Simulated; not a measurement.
Input (PBE0/def2-SVP):

Input:
```yaml
crystal:
  periodic: [false, false, false]
  atoms:
    - {symbol: Ta, position_ang: [0.12825472, -0.15503597, 0.18221722]}
    - {symbol: O, position_ang: [-0.45903064, -1.45647767, -0.77966176]}
    - {symbol: O, position_ang: [0.25772015, 1.46155610, -0.85116494]}
    - {symbol: O, position_ang: [-0.96901379, 1.40962477, -0.03190546]}
basis:
  gaussian:
    orbitals: def2-SVP
hamiltonian:
  xc: {name: PBE0}
magnetization: {spin_polarized: true, initial_magnetization: 1}
```

Output:

```
Functional definition: PBE0
integrals: 0.03 GiB planned
702 factors; integrals over basis functions are off by at most 6.6e-4 eV
mean field: 0.33 GiB planned
mean field evaluation 1: about -7666.8107 eV, gradient 5.5e1 eV
mean field evaluation 2: about -7441.2939 eV, gradient 2.1e2 eV
mean field evaluation 4: about -7678.6278 eV, gradient 1.1e1 eV
mean field evaluation 8: about -7679.2951 eV, gradient 5.9e-1 eV
mean field evaluation 16: about -7679.2974 eV, gradient 2.5e-3 eV
mean field evaluation 32: about -7678.8240 eV, gradient 3.6e0 eV
mean field -7679.29742927 eV, -282.2089753111 hartree, gradient 4.0e-5 eV, S^2 0.758805; 2 other end points of the search recorded, 0 dependent functions left out
reference -7679.29746661 eV, -282.2089766833 hartree; 19, 18 occupied and 55, 56 virtual orbitals, 702 factors
Total energy: -7679.29746661 eV, -282.2089766833 hartree
```
